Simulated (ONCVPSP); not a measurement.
dysprosium (Dy): ONCV pseudisation with PBE, scalar-relativistic reference atom.

* Element: dysprosium (Dy)
* Generator: ONCVPSP 4.0.1
* Type: optimised norm-conserving Vanderbilt (ONCV)
* Functional: PBE
* Relativity: scalar-relativistic
* Frozen core: [Kr] 4d10
* Valence charge: 20
* Reference configuration: 4f10 5s2 5p6 6s2
* Partial waves: 5s+6s: rc 2.50 bohr, ncon 4, nbas 9, qcut 4.5 1/bohr, 2 projectors; 5p: rc 1.80 bohr, ncon 4, nbas 7, qcut 6.4 1/bohr, 2 projectors, debl 0.4 Ha; d scattering state at 0.03 Ha: rc 2.25 bohr, ncon 4, nbas 8, qcut 3.8 1/bohr, 2 projectors, debl 3.3 Ha; 4f: rc 1.25 bohr, ncon 5, nbas 10, qcut 14.7 1/bohr, 1 projector
* Local potential: polynomial inside 1.00 bohr (lpopt 5, dvloc0 0 Ha)
* Core correction: Teter function fitted to the true core (icmod 2), fcfact 0.2

All-electron outer shells of the reference configuration (PBE, scalar-relativistic, ld1.x):

| shell | level (eV) | outermost node (bohr) | outermost maximum (bohr) |
| --- | --- | --- | --- |
| 5s | -48.92 | 0.63 | 1.16 |
| 5p | -25.35 | 0.67 | 1.33 |
| 6s | -3.75 | 1.57 | 3.48 |
| 4f | -3.11 | – | 0.54 |

Is a potential produced?

No. ONCVPSP 4.0.1 stopped with "sratom123: lschfb convergence ERROR n,l,iter= 4 3 4": the all-electron bound-state solver failed for one shell.

Time and hardware: the ONCVPSP run behind this lasted 0.05 s of wall time on one thread (processor not recorded).
